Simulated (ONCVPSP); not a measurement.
# neptunium (Np) ONCV: all-electron and pseudo phase curves

```json
{
  "Element": "Np",
  "Generator": "ONCVPSP 4.0.1",
  "Type": "optimised norm-conserving Vanderbilt (ONCV)",
  "Functional": "LDA (Perdew-Zunger)",
  "Relativity": "scalar-relativistic",
  "Frozen core": "[Xe] 4f14 5d10",
  "Valence charge": "15",
  "Reference configuration": "5f3 6s2 6p6 6d2 7s2",
  "Partial waves": "6s+7s: rc 2.15 bohr, ncon 4, nbas 7, qcut 5.7 1/bohr, 2 projectors; 6p: rc 2.70 bohr, ncon 4, nbas 8, qcut 5.9 1/bohr, 2 projectors, debl 2.6 Ha; 6d: rc 3.70 bohr, ncon 4, nbas 9, qcut 4.7 1/bohr, 2 projectors, debl 3 Ha; 5f: rc 1.35 bohr, ncon 4, nbas 9, qcut 14.2 1/bohr, 2 projectors, debl 2.3 Ha",
  "Local potential": "polynomial inside 0.85 bohr (lpopt 5, dvloc0 1 Ha)",
  "Core correction": "none"
}
```

The phase is arctan(r·R′/R) of the radial function R(r), unwrapped; energies in Ha, scanned from -3 to 5 Ha. A pole is an energy at which the radial function vanishes at the test radius. The pseudo phase is shifted by a multiple of π to meet the all-electron one at the reference energy, and phase errors are pseudo minus all-electron; the curves can meet again beyond the range given. Levels narrower than the energy grid can be missing from the lists of poles. Where the grid stepped over a known ghost or core level, its pole and its step of π were put in at the level’s energy.

A narrow feature of the pseudo curve, probably an extra level, lies near 0.58 Ha in the d channel; the grid steps over it, so the window and error are not given (n/a).

Q: For each channel, where are the poles, and over which energies does the pseudopotential scatter like the atom?

A:

```tsv
channel	radius (bohr)	reference energy (Ha)	poles, all-electron	poles, pseudo	unbroken range about the reference energy with phases within 0.05 rad	phase error 1 Ha above the reference energy (rad)
s	2.19	-0.18	-1.61, 4.43	-1.61, 2.77, 4.72	below 2.6	-0.007
p	2.74	-0.97	-0.78, 2.81	-0.78, 2.79	below 4.1	-0.001
d	3.77	-0.12	0.05, 1.74, 4.44	-1.93, 0.05, 1.73, 4.32	n/a	n/a
f	1.37	-0.28	1.70	1.70	the whole range	+0.000
```

Note: ghosts flagged at negative energy: s at -649.0 eV, p at -276.4 eV, d at -52.4 eV; GHOST(+) flagged for s at 79.2 eV. A true bound ghost makes a file unfit for plane-wave use.

Phases in the d channel:

```
E (Ha)  all-electron  pseudo
 -2.98         1.447   4.588
 -2.54         1.435   4.576
 -2.10         1.418   4.560
 -1.66         1.395   1.395
 -1.22         1.355   1.355
 -0.78         1.270   1.270
 -0.34         0.764   0.762
  0.10        -1.630  -1.631
  0.54        -2.341  -2.374
  0.98        -4.409  -4.422
  1.42        -4.640  -4.644
  1.86        -4.736  -4.739
  2.30        -4.840  -4.843
  2.74        -5.298  -5.300
  3.18        -7.564  -7.567
  3.62        -7.755  -7.760
  4.06        -7.819  -7.825
  4.50        -7.860  -7.873
  4.94        -7.901  -7.939
```

The phases are scanned on a grid, which can step over a narrow ghost, so a range of agreement may be shorter than given.

The ONCVPSP run behind this needed 4.8 s of wall time on one thread (processor not recorded).
